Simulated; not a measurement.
Reaction (substitution at a C–C bond): `OC/C=C(/S)Cl` + `OB[SiH3]` → `OCOB[SiH3]` + `C=C(S)Cl`

Isolated molecules relaxed with PBE0-D4/def2-TZVP; ΔE leaves out vibrations. CBS: MP2 limit from def2 TZ/QZ plus the TZ coupled-cluster correction, frozen cores. Functionals use def2-TZVPP. B3LYP here is the variant with VWN-RPA as its local correlation; programs differ in this. One conformer a species, not always the lowest.

`OC/C=C(/S)Cl`:

```xyz
11

O    -1.365    0.676   -1.743
C    -1.100    0.700   -0.354
C     0.301    0.299   -0.035
C     0.689   -0.691    0.763
S     2.372   -0.907    1.200
Cl   -0.439   -1.757    1.531
H    -0.823    1.343   -2.172
H    -1.296    1.698    0.064
H    -1.807    0.009    0.104
H     1.096    0.880   -0.498
H     2.372   -2.250    1.140
```

`OB[SiH3]`:

```xyz
8

O     0.376    0.622   -1.683
B    -0.455    0.237   -0.691
Si    0.322   -0.381    1.076
H    -0.080    0.899   -2.483
H    -1.646    0.270   -0.876
H    -0.133   -1.772    1.363
H    -0.194    0.481    2.179
H     1.810   -0.355    1.116
```

`OCOB[SiH3]`:

Z-matrix (Å, degrees):
```
C
O 1 1.419
O 1 1.384 2 112.0
H 1 1.093 2 105.6 3 122.8
H 1 1.092 2 110.0 3 -118.2
B 2 1.351 1 121.1 3 62.0
H 3 0.962 1 109.0 2 68.0
Si 6 2.034 2 125.5 1 0.1
H 6 1.201 2 114.3 1 -178.0
H 8 1.491 6 108.6 2 -97.3
H 8 1.491 6 109.7 2 145.8
H 8 1.490 6 115.0 2 24.0
```

`C=C(S)Cl`:

Z-matrix (Å, degrees):
```
C
C 1 1.326
H 1 1.082 2 120.0
H 1 1.082 2 121.1 3 -179.5
S 2 1.752 1 122.4 3 7.3
Cl 2 1.730 1 121.0 3 -177.2
H 5 1.343 2 96.4 1 -144.9
```

```
             level  ΔE (kJ/mol)
             B3LYP         17.0
     HF/def2-TZVPP         10.8
    MP2/def2-TZVPP         22.8
CCSD(T)/def2-TZVPP         17.2
```

(1) What does CCSD(T)/CBS give? (Best estimate.)

Largest T1 diagnostic among the species: 0.014.

Results:

(1) The program gave: +19.7 kJ/mol. The listed levels differ from it by -2.7, -8.9, 3.1, -2.5 kJ/mol.

In def2-TZVPP, CCSD(T) changes the Hartree–Fock value by +6.4 kJ/mol (the triples alone add +0.1 kJ/mol) and MP2 changes it by +12.0 kJ/mol.

CCSD(T)/CBS has its own doubt, a few kJ/mol and more with outer-core shells, so smaller differences from it don't rank the levels.

Wall-clock times of runs on species here (7 to 12 atoms): PBE0-D4/def2-TZVPP single point (4 runs), 1.9 to 3.5 s each; PBE0-D4/def2-TZVP relaxation (4 runs), 18 to 51 s each; PBE0-D4/def2-TZVP vibrational analysis (3 runs), 57 s to 2.2 min each; CCSD(T)/def2-TZVPP single point (4 runs), 23 s to 4.1 min each. They ran on 2 to 4 threads of Arm Neoverse V1 or Arm Neoverse V2. The hosts were shared, so the times are rough. The program was a development build.
